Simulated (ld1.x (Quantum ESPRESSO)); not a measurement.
## Configuration tests for chromium (ultrasoft)

```
Element                 : chromium
Generator               : ld1.x (Quantum ESPRESSO) 7.5
Type                    : ultrasoft
Functional              : LDA (PZ)
Relativity              : scalar-relativistic
Frozen core             : [Ne]
Valence charge          : 14
Reference configuration : 3s2 3p6 3d4 4s0 4p0 (charge +2)
Partial waves           : 3s (bound): rcut 1.20, rcutus 1.45 bohr; 4s (bound, empty): rcut 1.20, rcutus 1.45 bohr; 3p (bound): rcut 1.30, rcutus 1.60 bohr; 4p (bound, empty): rcut 1.30, rcutus 1.60 bohr; 3d (bound): rcut 1.00, rcutus 1.20 bohr; 3d channel at 0.3 Ry: rcut 1.00, rcutus 1.20 bohr
Local potential         : all-electron potential smoothed inside 1.25 bohr (lloc = -2)
Core correction         : none
Augmentation charge     : PSQ, inside the norm-conserving radii
```

Energies are relative to the spin-unpolarised reference configuration 3s2 3p6 3d4 4s0 4p0; without spin polarisation the order of configurations can differ from experiment. Not all tests gave a result: test run stopped at test 8 of 9 (negative rho).

Its overlap operator is not positive definite in a basis up to 400 Ry (lowest eigenvalue s -4.59), so the file is unfit for use: the generalised eigenproblem breaks down once the basis is large enough, and its test numbers describe a broken file.

| valence configuration | charge | ΔE all-electron (eV) | error AE − PS (meV) |
| --- | --- | --- | --- |
| 3s2 3p6 3d5 4s1 4p0 | 0 | -23.483 | +43 |
| 3s2 3p6 3d5 4s0 4p0 | +1 | -16.343 | -21 |
| 3s2 3p6 3d3 4s0 4p0 | +3 | 31.026 | -53 |
| 3s2 3p6 3d5 4s0.5 4p0 | +0.5 | -20.665 | +13 |
| 3s2 3p6 3d4 4s2 4p0 | 0 | -23.541 | +22 |
| 3s2 3p5 3d5 4s1 4p0 | +1 | 27.986 | -1.1 |
| 3s2 3p6 3d5.5 4s0.5 4p0 | 0 | -22.766 | +17 |

Levels in the configuration 3s2 3p6 3d5.5 4s0.5 4p0:

```json
{"level": "3s", "all-electron (eV)": "-72.224", "pseudo (eV)": "-72.291"}
{"level": "3p", "all-electron (eV)": "-44.058", "pseudo (eV)": "-44.124"}
{"level": "3d", "all-electron (eV)": "-2.143", "pseudo (eV)": "-2.149"}
{"level": "4s", "all-electron (eV)": "-3.906", "pseudo (eV)": "-3.989"}
```

The ghost test of this file was not conclusive.

Cost: the calculation behind this needed 2.8 s of wall time on one thread (processor not recorded).
